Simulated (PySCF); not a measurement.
PySCF 2.14 output of an unrestricted PBE0 calculation on a single atom or ion in aug-cc-pwCVTZ-DK3 (11s10p8d5f1g, 125 functions), with scalar relativity by spin-free X2C-1e:

```
SCF conv_tol = 1e-09
number electrons alpha = 43  beta = 41
    C. Adamo and V. Barone.,  J. Chem. Phys. 110, 6158 (1999)
    M. Ernzerhof and G. E. Scuseria.,  J. Chem. Phys. 110, 5029 (1999)
cycle= 1 E= -22870.5810326256  delta_E= -0.0161  |g|= 0.138  |ddm|= 1.23
cycle= 2 E= -22870.5816219214  delta_E= -0.000589  |g|= 0.0769  |ddm|= 0.278
cycle= 3 E= -22870.5818769137  delta_E= -0.000255  |g|= 0.0104  |ddm|= 0.0846
cycle= 4 E= -22870.5818897198  delta_E= -1.28e-05  |g|= 0.00074  |ddm|= 0.00999
cycle= 5 E= -22870.5818899971  delta_E= -2.77e-07  |g|= 0.000122  |ddm|= 0.00174
cycle= 6 E= -22870.5818900043  delta_E= -7.19e-09  |g|= 1.79e-05  |ddm|= 0.000293
cycle= 7 E= -22870.5818900044  delta_E= -1.09e-10  |g|= 1.37e-06  |ddm|= 4.1e-05
converged SCF energy = -22870.5818900044  <S^2> = 2.0036377  2S+1 = 3.0024241
```

The run itself started from symmetry-adapted Hartree-Fock orbitals and held the occupation by maximum overlap, on a logarithmic radial grid, so the iterations belong to that start.

Problem. Which element, charge and spin multiplicity is this?

Solution. At⁺ (astatine, charge +1), multiplicity 3; the state was [Xe] 4f14 5d10 6s2 6p4, high-spin 3P determinant.

Spin-orbit coupling is strong in this species (close to jj coupling), so the high-spin LS determinant is a model state, not a physical level.
